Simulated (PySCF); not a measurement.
One molecule, one basis, several functionals.

C3H9AsSi.
InChI=1S/C3H9AsSi/c4-5-3-1-2-3/h3H,1-2,4-5H2

Torsions of this conformer, `[AsH2:1][SiH2:2][CH:3]1[CH2:4][CH2:5]1`: As1–Si2–C3–C4 -30°, H–As1–Si2–C3 85°, H–As1–Si2–C3 178°.

PySCF, pcSseg-1 basis, density fitting, gas phase, PBE0-D3(BJ)/def2-SVP geometry. One functional is left out:

| functional | exact exchange (%) | HOMO energy (eV) | LUMO energy (eV) | dipole moment (D) |
| --- | --- | --- | --- | --- |
| B97-D | 0 | -6.28 | -0.41 | 1.027 |
| BLYP | 0 | -6.14 | -0.35 | 0.973 |
| BP86 | 0 | -6.42 | -0.58 | 1.021 |
| LDA | 0 | -6.42 | -0.66 | 0.982 |
| OPBE | 0 | -6.31 | -0.35 | 1.020 |
| PBE | 0 | -6.31 | -0.49 | 0.989 |
| B3LYP | 20 | -7.15 | 0.15 | 0.999 |
| PBE0 | 25 | -7.38 | 0.34 | 1.033 |
| mPW1PW91 | 25 | -7.41 | 0.33 | 1.037 |
| BHandHLYP | 50 | -8.29 | 1.26 | 1.040 |

**Question.** Predict the row of B97-2 (21 % exact exchange) by straight lines through the other rows, and check it.

**Answer.** 
```
         property   line  computed  computed − line  B3LYP (20 %), for comparison
 HOMO energy (eV)  -7.18     -7.15            +0.03                         -7.15
 LUMO energy (eV)   0.23      0.32            +0.09                          0.15
dipole moment (D)  1.020     1.038           +0.018                         0.999
```

**Question.** Which of these properties follows the share of exact exchange most closely, and which least?

**Answer.** Most closely the HOMO energy, least the dipole moment; the correlations over the tabulated rows are HOMO energy -0.993, LUMO energy 0.986, dipole moment 0.599. The HOMO energy moves by -0.406 eV for every 10 %. Functionals with the same share still differ in their other parts: at 0 % BLYP and BP86 differ by 0.28 eV in it.

Cost: 10 timed runs behind this (inputs of 14 atoms) took 8.9 to 14 s of wall time each (median 14 s), on one thread of AMD EPYC 9R45 or Arm Neoverse V2. Of these: B3LYP/pcSseg-1 NMR shielding, 8.9 s; BHandHLYP/pcSseg-1 NMR shielding, 13 s; mPW1PW91/pcSseg-1 NMR shielding, 13 s; B97-D/pcSseg-1 NMR shielding, 14 s; OPBE/pcSseg-1 NMR shielding, 14 s; BLYP/pcSseg-1 NMR shielding, 14 s. The times give a sense of scale, and aren't a controlled comparison. The hosts were shared, so the times are rough.
